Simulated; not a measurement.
Stretching the Ga1–H2 bond in FGaH4O (SMILES O.[F][GaH2]) (multiplicity 1 held, fragments rigid). Energies count from the point at 1.557 Å.
Geometry at that point (charge 0, multiplicity 1):
```xyz
7

Ga     0.3546    -0.4193    -0.0457
H      0.6278    -1.1926     1.2783
H      1.2666    -0.1870    -1.2956
F     -1.4140    -0.2832    -0.4327
O      0.0384     1.6280     0.6115
H     -0.9085     1.5997     0.3859
H      0.4416     2.3020     0.0500
```

Signs of static correlation in cc-pVDZ, with CASSCF(2,2), from runs.

```json
[
 {"R (Å)": "1.246", "T1 of restricted CCSD": "0.012", "⟨S²⟩ of UHF": "0.000", "largest double amplitude of restricted CCSD": "0.029", "weight of the CASSCF reference in MRCISD": "0.905", "CASSCF natural occupations": "1.99 0.01"},
 {"R (Å)": "1.402", "T1 of restricted CCSD": "0.012", "⟨S²⟩ of UHF": "0.000", "largest double amplitude of restricted CCSD": "0.029", "weight of the CASSCF reference in MRCISD": "0.904", "CASSCF natural occupations": "1.98 0.02"},
 {"R (Å)": "1.557", "T1 of restricted CCSD": "0.012", "⟨S²⟩ of UHF": "0.000", "largest double amplitude of restricted CCSD": "0.029", "weight of the CASSCF reference in MRCISD": "0.904", "CASSCF natural occupations": "1.98 0.02"},
 {"R (Å)": "1.713", "T1 of restricted CCSD": "0.012", "⟨S²⟩ of UHF": "0.000", "largest double amplitude of restricted CCSD": "0.041", "weight of the CASSCF reference in MRCISD": "0.905", "CASSCF natural occupations": "1.97 0.03"},
 {"R (Å)": "1.869", "T1 of restricted CCSD": "0.013", "⟨S²⟩ of UHF": "0.000", "largest double amplitude of restricted CCSD": "0.070", "weight of the CASSCF reference in MRCISD": "0.905", "CASSCF natural occupations": "1.96 0.04"},
 {"R (Å)": "2.103", "T1 of restricted CCSD": "0.013", "⟨S²⟩ of UHF": "0.000", "largest double amplitude of restricted CCSD": "0.111", "weight of the CASSCF reference in MRCISD": "0.905", "CASSCF natural occupations": "1.93 0.07"},
 {"R (Å)": "2.336", "T1 of restricted CCSD": "0.015", "⟨S²⟩ of UHF": "0.218", "largest double amplitude of restricted CCSD": "0.147", "weight of the CASSCF reference in MRCISD": "0.905", "CASSCF natural occupations": "1.89 0.11"},
 {"R (Å)": "2.726", "T1 of restricted CCSD": "0.021", "⟨S²⟩ of UHF": "0.701", "largest double amplitude of restricted CCSD": "0.280", "weight of the CASSCF reference in MRCISD": "0.906", "CASSCF natural occupations": "1.77 0.23"},
 {"R (Å)": "3.115", "T1 of restricted CCSD": "(withheld)", "⟨S²⟩ of UHF": "0.889", "largest double amplitude of restricted CCSD": "0.412", "weight of the CASSCF reference in MRCISD": "0.906", "CASSCF natural occupations": "1.61 0.39"},
 {"R (Å)": "3.582", "T1 of restricted CCSD": "0.048", "⟨S²⟩ of UHF": "0.969", "largest double amplitude of restricted CCSD": "(withheld)", "weight of the CASSCF reference in MRCISD": "0.906", "CASSCF natural occupations": "1.39 0.61"},
 {"R (Å)": "4.205", "T1 of restricted CCSD": "0.065", "⟨S²⟩ of UHF": "0.998", "largest double amplitude of restricted CCSD": "0.797", "weight of the CASSCF reference in MRCISD": "0.906", "CASSCF natural occupations": "1.19 0.81"},
 {"R (Å)": "4.984", "T1 of restricted CCSD": "0.074", "⟨S²⟩ of UHF": "1.005", "largest double amplitude of restricted CCSD": "0.943", "weight of the CASSCF reference in MRCISD": "0.906", "CASSCF natural occupations": "1.07 0.93"}
]
```

Problem. Fill in the missing entries.

Solution. 
- 3.115, T1 of restricted CCSD: 0.032
- 3.582, largest double amplitude of restricted CCSD: 0.590

Doubts at one or more of the structures used: a restricted determinant that unrestricted orbitals would lower (R-CCSD(T)/cc-pVDZ); other coupled-cluster roots lie near (R-CCSD(T)/cc-pVDZ); T1 above 0.05 (R-CCSD(T)/cc-pVDZ, U-CCSD(T)/cc-pVDZ); a spin-contaminated determinant (U-CCSD(T)/cc-pVDZ).
